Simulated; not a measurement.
Values are calculated unless marked as measured or tabulated.
Yb IV, configuration [Xe] 4f13 (the NIST ground configuration). Level of theory: non-relativistic Kohn-Sham, SCAN, spin-polarised, spherical densities, point nucleus; open shells are filled with parallel spins first (spin-orbit coupling, left out, can overturn this in heavy ions); meta-GGA in the generalised Kohn-Sham scheme; relativity is left out, which matters for an element this heavy (a radial shooting solver on a logarithmic mesh with Libxc functionals).

X-ray form factor f0, the Fourier transform of the density (f0(0) = 67):

| sin(theta)/lambda (1/angstrom) | f0 (electrons) |
|---|---|
| 0.05 | 66.398 |
| 0.1 | 64.680 |
| 0.15 | 62.080 |
| 0.2 | 58.912 |
| 0.25 | 55.483 |
| 0.3 | 52.040 |
| 0.4 | 45.675 |
| 0.5 | 40.271 |
| 0.6 | 35.702 |
| 0.8 | 28.372 |
| 1 | 23.026 |
| 1.25 | 18.692 |
| 1.5 | 16.060 |
| 2 | 12.556 |

The run behind this needed 0.28 s of wall time on one thread of Arm Neoverse N1. The host was shared with other jobs, which can slow a run.
